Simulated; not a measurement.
C6H5BCl2⁺, that is BCl2Ph with one electron fewer. Total charge 1; doublet. Geometry PBE-D4/def2-SVP, that of the neutral singlet; atoms count from 1.

```xyz
14

B     2.0363   -0.9637    0.7934
Cl    3.4551    0.0329    1.1416
Cl    2.1914   -2.7053    1.0589
C     0.7132   -0.3375    0.2777
C     0.5994    1.0602    0.0674
C    -0.5933    1.6268   -0.3975
C    -1.7022    0.8056   -0.6631
C    -1.6135   -0.5823   -0.4624
C    -0.4192   -1.1454    0.0025
H     1.4679    1.7037    0.2755
H    -0.6622    2.7140   -0.5546
H    -2.6410    1.2499   -1.0287
H    -2.4818   -1.2260   -0.6704
H    -0.3500   -2.2327    0.1597
```

**Question.** Estimate the Mulliken populations from the PBE0/def2-TZVP orbitals of the program.

**Answer.** 
| atom | charge (e) | spin (α − β) |
| --- | --- | --- |
| B1 | 0.18 | 0.00 |
| Cl2 | -0.03 | 0.00 |
| Cl3 | -0.03 | 0.00 |
| C4 | 0.05 | -0.13 |
| C5 | -0.04 | 0.33 |
| C6 | -0.01 | 0.33 |
| C7 | -0.10 | -0.13 |
| C8 | -0.01 | 0.33 |
| C9 | -0.04 | 0.33 |
| H10 | 0.21 | -0.01 |
| H11 | 0.21 | -0.01 |
| H12 | 0.20 | 0.00 |
| H13 | 0.21 | -0.01 |
| H14 | 0.21 | -0.01 |
Mulliken values depend strongly on the basis.

**Question.** Where does the spin sit?

**Answer.** Summed by element: B 0.00, Cl 0.00, C 1.05, H -0.05, of 1 unpaired in all. Largest on single atoms: C9 0.33, C5 0.33, C6 0.33.

**Question.** And the Mayer bond orders between heavy atoms (over 0.3)?

**Answer.** B1–Cl2 1.35 (1.77 Å); B1–Cl3 1.35 (1.77 Å); B1–C4 1.03 (1.55 Å); C4–C5 1.38 (1.42 Å); C4–C9 1.38 (1.42 Å); C5–C6 1.21 (1.40 Å); C6–C7 1.41 (1.41 Å); C7–C8 1.41 (1.41 Å); C8–C9 1.21 (1.40 Å).
